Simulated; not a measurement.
# Molecular dynamics of AlBClH5OSi

The input (input.yaml):

```yaml
crystal:
  periodic: [false, false, false]
  atoms:
    - { symbol: Al, position_ang: [-0.73229, -0.688962, 1.570081] }
    - { symbol: O, position_ang: [-0.208151, -1.437592, 0.061886] }
    - { symbol: B, position_ang: [0.31107, -0.917903, -1.010223] }
    - { symbol: Si, position_ang: [0.590296, 1.071633, -1.066414] }
    - { symbol: Cl, position_ang: [-0.204695, 1.507836, 0.934625] }
    - { symbol: H, position_ang: [0.233687, -0.96546, 2.671329] }
    - { symbol: H, position_ang: [-2.218989, -0.664949, 1.67489] }
    - { symbol: H, position_ang: [0.624137, -1.557636, -1.946099] }
    - { symbol: H, position_ang: [-0.222385, 1.937018, -1.897414] }
    - { symbol: H, position_ang: [1.91042, 1.664715, -0.989563] }
magnetization:
  spin_polarized: true
basis:
  gaussian: { orbitals: STO-3G }
hamiltonian:
  xc: r2scanh
  dispersion: d4
md:
  timestep: 0.5
  n_steps: 96
  ensemble: nve
  temperature: 2000.0
  initial_velocities: maxwell_boltzmann
  seed: 94411
```

Run as:

```bash
$ dft run input.yaml --threads 1 --pin off --max-ram 2048MiB --backend cpu --events-out ev --progress --plain --runs-dir out
```

It starts from a relaxed structure.

Output, in part (step lines, the closing report, with atoms numbered from 0):

```
md step     0: t =     0.00 fs  T =  2000.0 K  F+E_penalty+E_count = -29460.46336243 eV  E_kin = 2.068160 eV  conserved = -29458.39520245 eV  (26 SCF iters)
[... lines left out ...]
Total energy: -29459.38860125 eV, -1082.6125628051 hartree
Atom 0 at    -0.628241    -0.666005     1.526205 Å, force     0.076629    -0.944673     3.175184 eV/Å
Atom 1 at    -0.424894    -1.470931     0.013567 Å, force     2.126157     0.899255    -3.012915 eV/Å
Atom 2 at     0.335863    -0.974831    -1.001905 Å, force    -0.330188    -1.290683     1.206355 eV/Å
Atom 3 at     0.653959     1.093553    -0.963171 Å, force    -1.578923    -3.090605    -2.285445 eV/Å
Atom 4 at    -0.253165     1.522641     0.898416 Å, force    -0.558609     0.782416     0.862937 eV/Å
Atom 5 at     0.501347    -0.742296     2.581819 Å, force    -0.371018     0.005880    -1.192808 eV/Å
Atom 6 at    -1.941855    -1.046403     2.182089 Å, force     0.021293     0.666685    -0.730713 eV/Å
Atom 7 at     0.729119    -1.713331    -1.944003 Å, force    -0.729372     1.486015     1.481357 eV/Å
Atom 8 at    -0.441238     1.415043    -1.895040 Å, force     0.657125     0.769337     0.362890 eV/Å
Atom 9 at     1.799482     1.894449    -1.162727 Å, force     0.686906     0.716373     0.133159 eV/Å
Dipole moment:     0.259772     0.465740    -0.487659 e Å
```

The steps, from the saved trajectory:

| time (fs) | T (K) | potential energy less start (eV) | conserved less start (meV/atom) |
| --- | --- | --- | --- |
| 0 | 2000 | 0.000 | 0.00 |
| 1.5 | 1850 | 0.156 | 0.12 |
| 3 | 1541 | 0.477 | 0.27 |
| 4.5 | 1260 | 0.768 | 0.27 |
| 6 | 1023 | 1.013 | 0.23 |
| 7.5 | 791 | 1.253 | 0.30 |
| 9 | 658 | 1.391 | 0.40 |
| 10.5 | 713 | 1.333 | 0.25 |
| 12 | 793 | 1.250 | 0.12 |
| 13.5 | 747 | 1.297 | 0.22 |
| 15 | 681 | 1.367 | 0.34 |
| 16.5 | 731 | 1.315 | 0.27 |
| 18 | 823 | 1.219 | 0.16 |
| 19.5 | 839 | 1.203 | 0.24 |
| 21 | 858 | 1.183 | 0.26 |
| 22.5 | 904 | 1.135 | 0.18 |
| 24 | 898 | 1.142 | 0.20 |
| 25.5 | 852 | 1.189 | 0.27 |
| 27 | 860 | 1.182 | 0.31 |
| 28.5 | 973 | 1.064 | 0.23 |
| 30 | 1102 | 0.931 | 0.17 |
| 31.5 | 1186 | 0.844 | 0.19 |
| 33 | 1213 | 0.815 | 0.08 |
| 34.5 | 1090 | 0.943 | 0.18 |
| 36 | 931 | 1.109 | 0.33 |
| 37.5 | 913 | 1.127 | 0.27 |
| 39 | 973 | 1.063 | 0.11 |
| 40.5 | 924 | 1.114 | 0.16 |
| 42 | 833 | 1.210 | 0.34 |
| 43.5 | 879 | 1.161 | 0.19 |
| 45 | 920 | 1.118 | 0.16 |
| 46.5 | 901 | 1.139 | 0.29 |
| 48 | 964 | 1.075 | 0.31 |

The run went to its last step. The conserved energy stayed within 0.4 meV per atom of its start (net change 0.31 meV per atom), so the integration is sound. A run of 0.048 ps of so small a system gives no equilibrium averages. Limits of this set-up: minimal basis.

The same pairs are bonded in the first frame and the last. Pairs count as bonded within 1.25 times the sum of covalent radii (0.12 Å more for H–H).

Last frame:

```xyz
10
Properties=species:S:1:pos:R:3
Al -0.628 -0.666 1.526
O -0.425 -1.471 0.014
B 0.336 -0.975 -1.002
Si 0.654 1.094 -0.963
Cl -0.253 1.523 0.898
H 0.501 -0.742 2.582
H -1.942 -1.046 2.182
H 0.729 -1.713 -1.944
H -0.441 1.415 -1.895
H 1.800 1.894 -1.163
```

The run took 12 min on 1 thread of Arm Neoverse V1 (shared host), peak memory 0.22 GiB.
